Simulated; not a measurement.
Cs I, configuration [Xe] 6s1. Calculated with a radial shooting solver on a logarithmic mesh with Libxc functionals: Dirac Kohn-Sham, PBE, spin-unpolarised, spherical densities, finite nucleus; Fermi nuclear charge, rms radius 4.8041 fm.

X-ray form factor f0, the Fourier transform of the density (f0(0) = 55):

| sin(theta)/lambda (1/angstrom) | f0 (electrons) |
|---|---|
| 0.05 | 53.579 |
| 0.1 | 50.643 |
| 0.15 | 47.309 |
| 0.2 | 43.914 |
| 0.25 | 40.741 |
| 0.3 | 37.925 |
| 0.4 | 33.242 |
| 0.5 | 29.379 |
| 0.6 | 26.077 |
| 0.8 | 21.084 |
| 1 | 17.901 |
| 1.25 | 15.171 |
| 1.5 | 12.833 |
| 2 | 8.886 |

Cost: the calculation behind this took 0.2 s of wall time on one thread of Arm Neoverse N1. The host was shared, so the time is rough.
